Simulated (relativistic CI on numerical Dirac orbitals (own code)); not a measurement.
Electric-dipole lines of Mt55+

These numbers are calculated, not measured: Dirac-Coulomb-Breit CI, orbitals from a KLI potential per configuration, model QED, unscaled Slater integrals (own radial code, finite nucleus).

Configuration list (outside the closed core [Ar] 3d10 4p6): 4s²4d¹⁰4f⁸, 4s²4d⁹4f⁹, 4s²4d⁸4f¹⁰, 4s²4d¹⁰4f⁷5s, 4s²4d¹⁰4f⁶5s², 4s4d¹⁰4f⁹, 4s²4d¹⁰4f⁷6s, 4d¹⁰4f¹⁰, 4s²4d¹⁰4f⁷7s, 4s4d¹⁰4f⁷5s². Levels of other configurations are missing.

```csv
λ vac (nm),Lower,Upper,A (s⁻¹),E lower (Ry),E upper (Ry)
2.4448,4s²4d¹⁰4f⁸ ⁵G6 [1],4s²4d⁹4f⁹ ³H°5 [399],3.07e+11,0.0000,37.2736
2.4473,4s²4d¹⁰4f⁸ ⁵G6 [1],4s²4d⁹4f⁹ ⁵F°5 [396],7.11e+12,0.0000,37.2362
2.4715,4s²4d¹⁰4f⁸ ⁵G6 [1],4s²4d⁹4f⁹ ³H°6 [374],1.09e+12,0.0000,36.8717
2.4770,4s²4d¹⁰4f⁸ ⁵G6 [1],4s²4d⁹4f⁹ ³H°6 [370],3.77e+12,0.0000,36.7896
2.4827,4s²4d¹⁰4f⁸ ⁵G6 [1],4s²4d⁹4f⁹ ³H°6 [365],1.17e+12,0.0000,36.7044
2.4846,4s²4d¹⁰4f⁸ ³P2 [3],4s²4d⁹4f⁹ ³D°1 [400],2.34e+12,0.6512,37.3274
2.4976,4s²4d¹⁰4f⁸ ⁵G6 [1],4s²4d⁹4f⁹ ⁵G°6 [353],1.71e+11,0.0000,36.4856
2.5012,4s²4d¹⁰4f⁸ ³F4 [2],4s²4d⁹4f⁹ ³D°3 [358],5.38e+11,0.1364,36.5693
2.5102,4s²4d¹⁰4f⁸ ³F4 [2],4s²4d⁹4f⁹ ³F°4 [350],4.05e+12,0.1364,36.4392
2.5185,4s²4d¹⁰4f⁸ ³F4 [2],4s²4d⁹4f⁹ ³F°4 [340],1.18e+12,0.1364,36.3197
2.5187,4s²4d¹⁰4f⁸ ³P2 [3],4s²4d⁹4f⁹ ³F°3 [372],1.02e+12,0.6512,36.8314
2.5327,4s²4d¹⁰4f⁸ ³P2 [3],4s²4d⁹4f⁹ ³D°2 [361],3.92e+12,0.6512,36.6311
2.5358,4s²4d¹⁰4f⁸ ³P0 [4],4s²4d⁹4f⁹ ³D°1 [400],1.91e+12,1.3915,37.3274
2.5371,4s²4d¹⁰4f⁸ ³P2 [3],4s²4d⁹4f⁹ ³D°3 [358],1.34e+12,0.6512,36.5693
2.5445,4s²4d¹⁰4f⁸ ³F4 [2],4s²4d⁹4f⁹ ⁵F°5 [330],2.98e+11,0.1364,35.9498
2.5482,4s²4d¹⁰4f⁸ ³F4 [2],4s²4d⁹4f⁹ ³G°5 [327],2.74e+12,0.1364,35.8975
2.5892,4s²4d¹⁰4f⁸ ⁵G6 [1],4s²4d⁹4f⁹ ⁵H°7 [316],1.52e+12,0.0000,35.1954
2.6466,4s²4d¹⁰4f⁸ ⁷F6 [6],4s²4d⁹4f⁹ ⁵H°7 [360],2.04e+11,2.1804,36.6121
2.6516,4s²4d¹⁰4f⁸ ³F4 [2],4s²4d⁹4f⁹ ³G°5 [311],2.05e+11,0.1364,34.5028
2.6565,4s²4d¹⁰4f⁸ ³M10 [9],4s²4d⁹4f⁹ ³N°11 [375],8.62e+11,2.5781,36.8814
2.6573,4s²4d¹⁰4f⁸ ³L9 [14],4s²4d⁹4f⁹ ³M°10 [394],2.87e+11,2.9139,37.2066
2.6604,4s²4d¹⁰4f⁸ ⁵G6 [1],4s²4d⁹4f⁹ ⁵H°7 [308],7.35e+11,0.0000,34.2527
2.6613,4s²4d¹⁰4f⁸ ⁷F6 [6],4s²4d⁹4f⁹ ³I°7 [348],3.97e+11,2.1804,36.4216
2.6621,4s²4d¹⁰4f⁸ ⁷F5 [5],4s²4d⁹4f⁹ ⁷F°6 [346],3.62e+11,2.1409,36.3722
2.6687,4s²4d¹⁰4f⁸ ³L9 [14],4s²4d⁹4f⁹ ³M°10 [386],3.84e+11,2.9139,37.0601
2.6713,4s²4d¹⁰4f⁸ ⁷F5 [5],4s²4d⁹4f⁹ ⁵H°6 [338],2.30e+11,2.1409,36.2547
2.6720,4s²4d¹⁰4f⁸ ³K8 [12],4s²4d⁹4f⁹ ³L°9 [380],5.60e+11,2.8208,36.9247
2.6823,4s²4d¹⁰4f⁸ ³I7 [11],4s²4d⁹4f⁹ ⁵I°8 [359],2.98e+11,2.6329,36.6063
2.6922,4s²4d¹⁰4f⁸ ³L9 [14],4s²4d⁹4f⁹ ³M°10 [367],3.88e+11,2.9139,36.7619
2.7096,4s²4d¹⁰4f⁸ ³M10 [9],4s²4d⁹4f⁹ ³N°11 [337],1.89e+11,2.5781,36.2096
```

Terms are leading LS components. Brackets give the number of a level in order of energy, since labels repeat. The list gives strong lines, with weight on those to low levels, without lines whose two gauges differ by over a factor of 2.5, among the lowest 400 of 9810 levels, so that lines to higher ones, which can be the strongest, are missing. Levels whose partners in the same complex of configurations lie outside the list can be far off, and so can their lines. Rates are taken at the computed energies, electric ones in the length gauge.

At this charge energies of transitions that change n are usually good to better than 1 %, and those within a shell (Δn = 0) to a few per cent.

LS names give the leading component of a level, which can be under half, so a name can repeat, a term be missing and a line seem to break the LS rules.

Cost: the calculation behind this needed 17 s of wall time on one thread (processor not recorded).
